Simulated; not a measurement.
Reactions of `N#[C][GeH]([F])[F]`.

Calculated with an electronic-structure code (gas phase, PBE0-D4/def2-TZVP geometries, no zero-point term in ΔE). CBS: MP2 limit from def2 TZ/QZ plus the TZ coupled-cluster correction, frozen cores. This one scheme is used for every species, atoms too. Open shells (•) are unrestricted, without spin–orbit coupling. Spin–orbit coupling would lower the free atoms: a little for Cl. For Ge outer-core shells are correlated without core-valence functions, so the limit isn't a true one: a few kJ/mol of doubt a bond, and 10 to 20 or more in all where bonds break to atoms. Scalar relativity is left out up to krypton.

Order these by ΔE at CCSD(T)/CBS, lowest first. (Estimate.)
A. `N#[C][GeH]([F])[F]` + `[OH]`• → `N#[C][Ge]([F])[F]`• + H₂O
B. `N#[C][GeH]([F])[F]` + `[CH3]`• → `N#[C][Ge]([F])[F]`• + CH₄
C. `N#[C][GeH]([F])[F]` + CH₄ → `CC#N` + `[F][GeH2][F]`
D. `N#[C][GeH]([F])[F]` + Cl• → `N#[C][Ge]([F])[F]`• + HCl
E. `N#[C][GeH]([F])[F]` + HCl → `[F][GeH]([F])[Cl]` + `C#N`
F. `N#[C][GeH]([F])[F]` + `[SiH3]S` → `N#CS[SiH3]` + `[F][GeH2][F]`

A (-31.9 kcal/mol), B (-18.2 kcal/mol), E (-16.2 kcal/mol), D (-13.0 kcal/mol), C (+4.7 kcal/mol), F (+10.2 kcal/mol).

Largest T1 diagnostic: 0.015, for `N#[C][Ge]([F])[F]`•.

Wall-clock times of runs on species here (2 to 7 atoms): PBE0-D4/def2-TZVP relaxation (13 runs), 0.65 to 54 s each; PBE0-D4/def2-TZVP vibrational analysis (12 runs), 0.8 s to 3 min each. They ran on 2 to 4 threads of AMD EPYC 7R13 or Intel Xeon Platinum 8488C (where recorded). Some hosts were shared, and the program was a development build.
